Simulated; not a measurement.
Input for the program:
Input:
```yaml
crystal:
  periodic: [false, false, false]
  atoms:
    - {symbol: C, position_ang: [-0.00000000, -0.00000000, -0.46866096]}
    - {symbol: C, position_ang: [0.00000000, 0.00000000, 0.72327087]}
    - {symbol: H, position_ang: [-0.00000000, -0.00000000, -1.52765945]}
basis:
  gaussian:
    orbitals: def2-QZVPP.json
magnetization: {spin_polarized: true, initial_magnetization: 1}
correlation: {method: mp2}
```
The basis file holds def2-QZVPP in the JSON format of the Basis Set Exchange.

### Question
What does this run give for the total energy, number of basis functions, SCF-reference <S^2>?

### Answer

| Quantity | Result |
|---|---|
| total energy | -76.4424 Eh |
| number of basis functions | 144 |
| SCF-reference <S^2> | 1.080 |
